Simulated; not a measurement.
Consider the ligand exchange at the Si–C bond: `[SiH3]OC[SiH2]S` + `O[SiH2][SiH3]` → `[SiH3][SiH2]O[SiH2]S` + `CO[SiH3]`.

Computed with an electronic-structure code on PBE0-D4/def2-TZVP structures; ΔE is electronic, products minus reactants. CBS: MP2 limit from def2 TZ/QZ plus the TZ coupled-cluster correction, frozen cores. DFT in def2-TZVPP. One conformer a species, not always the lowest.

```
               species  r2SCAN-D4 energy (Eh)
     `[SiH3]OC[SiH2]S`            -1095.30570
       `O[SiH2][SiH3]`             -657.80754
`[SiH3][SiH2]O[SiH2]S`            -1346.74725
            `CO[SiH3]`             -406.41505
```

Problem. Work out ΔE.

Solution. ΔE = (-1346.74725) + (-406.41505) − (-1095.30570) − (-657.80754) = -0.04906 Eh = -1.33 eV. CCSD(T)/CBS gives -1.35 eV.

Largest T1 diagnostic among the species: 0.012.

From PBE to PBE0 (25 % exact exchange), in def2-TZVPP and without D4, ΔE moves by −0.07 eV. In def2-TZVPP, CCSD(T) changes the Hartree–Fock value by +0.19 eV (the triples alone add +0.02 eV) and MP2 changes it by +0.17 eV. The D4 term adds −0.04 eV with B3LYP and −0.02 eV with PBE0; it sums over pairs of atoms, weighted by their polarisabilities, and B3LYP, whose exchange is more repulsive, gets the larger term.

B3LYP here is the variant with VWN-RPA as its local correlation; programs differ in this.

Wall-clock times of runs on species here (9 to 13 atoms): PBE0-D4/def2-TZVPP single point (4 runs), 2.6 to 6 s each on 2 to 4 threads; CCSD(T)/def2-TZVPP single point (4 runs), 2.4 s to 16 min each on 2 to 4 threads, plus one NVIDIA H100 GPU for one of the runs. They ran on AMD EPYC 7R13 or Arm Neoverse V1 (where recorded). Some hosts and some GPUs were shared with other jobs. The program was a development build.
